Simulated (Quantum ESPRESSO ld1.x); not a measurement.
Input (ld1.x (Quantum ESPRESSO 7.5)):

```
 &input
    atom='Np',
    iswitch=1,
    rel=2,
    dft='PZ',
    config='[Rn] 5f4 6d1 7s1',
    rel_dist='average',
    verbosity='high',
    lsmall=.true.,
    prefix='ld1',
    max_out_wfc=37,
    file_charge='ld1.rho',
 /
```

Command: `OMP_NUM_THREADS=1 ld1.x < ld1.in > ld1.out`

It prints (banner and zero overlaps left out):

```
     Program LD1 v.7.5 starts

     --------------------------- All-electron run ----------------------------

     dirac relativistic calculation

     atomic number is 93.00
     dft =PZ   lsd =0 sic =0 latt =0  beta=0.20 tr2=1.0E-14
     Exchange-correlation= PZ
                           (   1   1   0   0   0   0   0)
     mesh =2143 r(mesh) =  99.82319 a.u. xmin = -8.00 dx = 0.00800
     1 Ry =  13.60569312 eV, c = 137.03599908

     n l j   nl                  e(Ry)          e(Ha)          e(eV)
     Spin orbit split results
     1 0 0.5 1S 1( 2.00)   -8735.888135003   -4367.944067501-118857.8131217
     2 0 0.5 2S 1( 2.00)   -1638.700013411    -819.350006706 -22295.6495031
     2 1 0.5 2P 1( 2.00)   -1580.686017465    -790.343008732 -21506.3288774
     2 1 1.5 2P 1( 4.00)   -1283.900911545    -641.950455773 -17468.3618028
     3 0 0.5 3S 1( 2.00)    -415.480581425    -207.740290713  -5652.9012894
     3 1 0.5 3P 1( 2.00)    -389.137631579    -194.568815790  -5294.4871979
     3 1 1.5 3P 1( 4.00)    -320.564041723    -160.282020862  -4361.4959780
     4 0 0.5 4S 1( 2.00)    -106.884756217     -53.442378108  -1454.2411926
     4 1 0.5 4P 1( 2.00)     -94.996701994     -47.498350997  -1292.4959750
     4 1 1.5 4P 1( 4.00)     -77.000580584     -38.500290292  -1047.6462697
     3 2 1.5 3D 1( 4.00)    -279.040984285    -139.520492142  -3796.5460009
     3 2 2.5 3D 1( 6.00)    -265.210667610    -132.605333805  -3608.3749564
     5 0 0.5 5S 1( 2.00)     -24.308858288     -12.154429144   -330.7388660
     5 1 0.5 5P 1( 2.00)     -19.648968568      -9.824484284   -267.3378365
     5 1 1.5 5P 1( 4.00)     -15.303049682      -7.651524841   -208.2085978
     4 2 1.5 4D 1( 4.00)     -58.125903833     -29.062951916   -790.8432100
     4 2 2.5 4D 1( 6.00)     -54.828868047     -27.414434024   -745.9847529
     6 0 0.5 6S 1( 2.00)      -4.125886790      -2.062943395    -56.1355495
     5 2 1.5 5D 1( 4.00)      -8.497238514      -4.248619257   -115.6108196
     5 2 2.5 5D 1( 6.00)      -7.851651733      -3.925825866   -106.8271640
     4 3 2.5 4F 1( 6.00)     -29.985487488     -14.992743744   -407.9733409
     4 3 3.5 4F 1( 8.00)     -29.118002519     -14.559001260   -396.1706066
     6 1 0.5 6P 1( 2.00)      -2.768725391      -1.384362695    -37.6704280
     6 1 1.5 6P 1( 4.00)      -2.055744493      -1.027872247    -27.9698287
     5 3 2.5 5F 1( 1.71)      -0.811062458      -0.405531229    -11.0350669
     5 3 3.5 5F 1( 2.29)      -0.739571127      -0.369785563    -10.0623778
     6 2 1.5 6D 1( 0.40)      -0.625597213      -0.312798607     -8.5116837
     6 2 2.5 6D 1( 0.60)      -0.580038110      -0.290019055     -7.8918205
     7 0 0.5 7S 1( 1.00)      -0.715072148      -0.357536074     -9.7290522
     Averaged results
     1 0     1S 1( 2.00)   -8735.888135003   -4367.944067501-118857.8131217
     2 0     2S 1( 2.00)   -1638.700013411    -819.350006706 -22295.6495031
     2 1     2P 1( 6.00)   -1382.829280185    -691.414640092 -18814.3508277
     3 0     3S 1( 2.00)    -415.480581425    -207.740290713  -5652.9012894
     3 1     3P 1( 6.00)    -343.421905009    -171.710952504  -4672.4930513
     4 0     4S 1( 2.00)    -106.884756217     -53.442378108  -1454.2411926
     4 1     4P 1( 6.00)     -82.999287721     -41.499643860  -1129.2628382
     3 2     3D 1(10.00)    -270.742794280    -135.371397140  -3683.6433742
     5 0     5S 1( 2.00)     -24.308858288     -12.154429144   -330.7388660
     5 1     5P 1( 6.00)     -16.751689311      -8.375844655   -227.9183441
     4 2     4D 1(10.00)     -56.147682362     -28.073841181   -763.9281358
     6 0     6S 1( 2.00)      -4.125886790      -2.062943395    -56.1355495
     5 2     5D 1(10.00)      -8.109886445      -4.054943223   -110.3406262
     4 3     4F 1(14.00)     -29.489781791     -14.744890896   -401.2289213
     6 1     6P 1( 6.00)      -2.293404792      -1.146702396    -31.2033618
     5 3     5F 1( 4.00)      -0.770210269      -0.385105134    -10.4792446
     6 2     6D 1( 1.00)      -0.598261751      -0.299130876     -8.1397658
     7 0     7S 1( 1.00)      -0.715072148      -0.357536074     -9.7290522

     final scf error:  9.8E-15 reached in  28 iterations

     Etot =  -57729.476912 Ry,  -28864.738456 Ha, -785449.547022 eV

     Ekin =   71265.916460 Ry,   35632.958230 Ha,  969622.189484 eV
     Encl = -149500.620325 Ry,  -74750.310163 Ha,-2034059.561845 eV
     Eh   =   21452.589965 Ry,   10726.294983 Ha,  291877.355759 eV
     Exc  =    -947.363012 Ry,    -473.681506 Ha,  -12889.530421 eV
```

Run on one thread of a shared host, so times are rough (Intel(R) Xeon(R) Processor @ 2.60GHz): 0.82 s of CPU time, 1.5 s wall, 28 iterations on 2143 mesh points.
